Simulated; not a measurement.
The gradient vanishes at this geometry of C4H12Si.

```xyz
17

C      1.4895    -0.3408     0.2695
C      0.1729     0.2740    -0.1992
Si    -1.3614    -0.6088     0.4301
C     -2.9365     0.1986    -0.1834
C      2.7132     0.3938    -0.2549
H      1.5163    -0.3549     1.3648
H      1.5343    -1.3900    -0.0433
H      0.1368     0.2875    -1.2959
H      0.1188     1.3242     0.1144
H     -1.3247    -2.0339    -0.0123
H     -1.3493    -0.6114     1.9228
H     -2.9995     1.2375     0.1495
H     -3.8162    -0.3287     0.1930
H     -2.9813     0.1902    -1.2753
H      2.7327     0.3926    -1.3484
H      3.6399    -0.0674     0.0959
H      2.7146     1.4373     0.0727
```
Charge 0, spin multiplicity 1.

Minimum or saddle, according to PBE0/def2-TZVP, restricted?

Minimum. Vibrational wavenumbers (cm⁻¹): 70, 90, 114, 162, 252, 260, 335, 465, 573, 651, 725, 733 (the lowest ones). Another start of this set ends 22.4 kcal/mol lower at this level (C[Si](C)(C)C; Td).
